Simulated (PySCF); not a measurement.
Choosing a basis for TDDFT

Compound: C4H5BCl2.
SMILES: `C(CC)#CB(Cl)Cl`

TDDFT with PBE0 (PySCF), vertical singlets, core orbitals frozen in the response, spherical d and f functions. Geometry: PBE0-D3(BJ)/def2-SVP; no solvent, vibrations or thermal averaging.

```json
{"basis": "6-31G*", "functions": "116", "diffuse": "no", "S1 (eV)": "4.26", "S2 (eV)": "5.25", "S3 (eV)": "5.59", "S4 (eV)": "5.94", "S5 (eV)": "6.50", "LUMO (eV)": "-1.85", "α (au)": "76.0"}
{"basis": "def2-SVP", "functions": "131", "diffuse": "no", "S1 (eV)": "4.39", "S2 (eV)": "5.36", "S3 (eV)": "5.59", "S4 (eV)": "5.94", "S5 (eV)": "6.53", "LUMO (eV)": "-1.79", "α (au)": "75.0"}
{"basis": "6-31+G*", "functions": "144", "diffuse": "yes", "S1 (eV)": "4.29", "S2 (eV)": "5.25", "S3 (eV)": "5.55", "S4 (eV)": "5.91", "S5 (eV)": "6.42", "LUMO (eV)": "-2.03", "α (au)": "85.3"}
{"basis": "def2-SVPD", "functions": "194", "diffuse": "yes", "S1 (eV)": "4.29", "S2 (eV)": "5.24", "S3 (eV)": "5.53", "S4 (eV)": "5.88", "S5 (eV)": "6.40", "LUMO (eV)": "-2.08", "α (au)": "94.5"}
{"basis": "aug-cc-pVDZ", "functions": "214", "diffuse": "yes", "S1 (eV)": "4.29", "S2 (eV)": "5.23", "S3 (eV)": "5.54", "S4 (eV)": "5.90", "S5 (eV)": "6.40", "LUMO (eV)": "-2.02", "α (au)": "95.0"}
{"basis": "def2-TZVP", "functions": "259", "diffuse": "no", "S1 (eV)": "4.30", "S2 (eV)": "5.24", "S3 (eV)": "5.53", "S4 (eV)": "5.89", "S5 (eV)": "6.41", "LUMO (eV)": "-1.97", "α (au)": "88.9"}
```

Problem. Compare the sets with the largest diffuse one.

Solution. States are compared by their number. Against the largest diffuse basis here (aug-cc-pVDZ, itself not a converged limit), sets without diffuse functions differ by up to 0.11 eV in S1 and 0.13 eV in S5; the smaller diffuse sets differ by up to 0.00 and 0.02 eV. State by state, the largest deviation of a set without diffuse functions is S1 0.11, S2 0.13, S3 0.05, S4 0.05, S5 0.13 eV. The same number needn't mean the same state in each row. Against aug-cc-pVDZ the polarisability deviates by -20% in 6-31G*, -21% in def2-SVP, -10% in 6-31+G*, -1% in def2-SVPD, -6% in def2-TZVP. A single + in a Pople set puts diffuse functions on heavy atoms only.

Wall time of the runs with 12 atoms in the input: TDDFT PBE0/6-31G*, 13 s; TDDFT PBE0/def2-SVP, 15 s; TDDFT PBE0/6-31+G*, 20 s; TDDFT PBE0/aug-cc-pVDZ, 37 s; TDDFT PBE0/def2-TZVP, 48 s; TDDFT PBE0/def2-SVPD, 2.6 min. They ran on one thread of Arm Neoverse V2. The times give a sense of scale, and aren't a controlled comparison. The hosts were shared with other jobs.
